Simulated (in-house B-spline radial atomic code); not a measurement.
The numbers below are computed, except where a source is named.
**C6 from the polarisability at imaginary frequency: No III (No2+)**

RPBE linear response of the closed shell [Rn] 5f14, from an all-electron radial atomic-structure program (B-spline basis); scalar-relativistic (spin-free one-electron X2C), finite nucleus, no spin-orbit coupling; shells from n = 4 respond.

The dispersion coefficient of two like species is C6 = (3/π) ∫ α(iu)² du from 0 to ∞.

| u (hartree) | α(iu) (bohr³) |
| --- | --- |
| 0 | 8.78 |
| 0.156 | 8.253 |
| 0.364 | 7.014 |
| 0.624 | 5.797 |
| 1.04 | 4.4 |
| 1.56 | 3.221 |
| 2.34 | 2.164 |
| 3.64 | 1.29 |
| 5.2 | 0.8019 |
| 7.79 | 0.4427 |
| 13 | 0.196 |
| 26 | 0.06278 |

Fit one oscillator, α(iu) = α(0)/(1 + u²/ω²), through u = 2.34 and estimate C6.

From α(0)/α(iu) − 1 = 8.78/2.164 − 1 = 3.0573, ω = u/√3.0573 = 1.3383 hartree (36.4 eV). London's formula gives C6 = (3/4) α(0)² ω = 0.75 × 8.78² × 1.3383 = 77.37 hartree·bohr⁶, and the oscillator holds f = α(0) ω² = 15.72 electrons, of a sum of oscillator strengths of 81.1.

How does that compare with the full integral?

The program's quadrature over all excitations gives C6 = 61.95, so the single oscillator is off by +24.9 %. At the last point the fit gives α = 0.0232 against 0.0628: higher excitations, and deeper shells where there are any, keep the true curve higher at large u.

Time and hardware: the run behind this took 13 s on one thread of Arm Neoverse N1. The host was shared with other jobs.
